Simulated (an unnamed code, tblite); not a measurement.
Species of one formula, C$_{2}$H$_{7}$AlO (singlet), each relaxed with PBE-D4/def2-SVP in the unnamed code.

The xTB rows come from tblite. LC-ωPBE has ω = 0.4 bohr⁻¹. Correlated methods freeze 8 core orbitals.

Other spin states weren't relaxed.

A: AlH2(OEt) (C₂H₇AlO)

```csv
atom,x (Å),y (Å),z (Å)
Al1,2.2143,-0.6446,-0.3624
C2,-0.4385,0.5385,0.6611
C3,-1.5890,0.1100,-0.2457
O4,0.7797,0.0225,0.2292
H5,2.6432,-2.0946,0.1501
H6,3.0787,0.2140,-1.3943
H7,-0.6447,0.2009,1.7051
H8,-0.3884,1.6534,0.6938
H9,-2.5503,0.5308,0.1140
H10,-1.4234,0.4641,-1.2838
H11,-1.6815,-0.9951,-0.2671
```

B: AlMe2(OH) (C₂H₇AlO)

```xyz
11

Al    0.361   -0.035    0.078
C    -0.809   -1.572    0.433
C    -0.255    1.674   -0.667
O     2.004   -0.193    0.438
H    -1.834   -1.439    0.027
H    -0.906   -1.745    1.527
H    -0.390   -2.507    0.005
H     0.165    1.832   -1.684
H     0.090    2.531   -0.051
H    -1.360    1.737   -0.751
H     2.933   -0.282    0.646
```

Estimate which lies lowest at each level, and how far above it the others are (kJ/mol).


```
               level      A     B
            GFN1-xTB    0.0  34.3
            GFN2-xTB    0.0  80.8
        HF/def2-TZVP   99.8   0.0
     PBE-D4/def2-SVP  103.4   0.0
    PBE-D4/def2-TZVP  124.3   0.0
   BLYP-D4/def2-TZVP  117.2   0.0
 r2SCAN-D4/def2-TZVP  130.4   0.0
    PBE0-D4/def2-SVP  107.7   0.0
   PBE0-D4/def2-TZVP  124.5   0.0
r2SCAN0-D4/def2-TZVP  129.5   0.0
   LC-ωPBE/def2-TZVP  126.3   0.0
   RPA@PBE/def2-TZVP  109.2   0.0
       MP2/def2-TZVP  131.1   0.0
      CCSD/def2-TZVP  120.5   0.0
   CCSD(T)/def2-TZVP  121.3   0.0
```
Point groups (tolerance 0.1 Å): A not assigned, B C2. From def2-SVP to def2-TZVP the PBE0 values move by up to 16.8 kJ/mol, so results in the small set are rough.

Timing: runs behind this (inputs of 11 atoms), on Arm Neoverse V1. Among them: BLYP-D4/def2-TZVP single point in the unnamed code (2 runs), 2 to 2.2 s each on 2 threads; PBE0-D4/def2-TZVP single point in the unnamed code (2 runs), 2.8 to 2.9 s each on 2 threads; CCSD(T)/def2-TZVP single point in the unnamed code (2 runs), 39 to 40 s each on 2 threads. Each time covers all that its run computed. The hosts were shared with other jobs. The unnamed code was a development build.
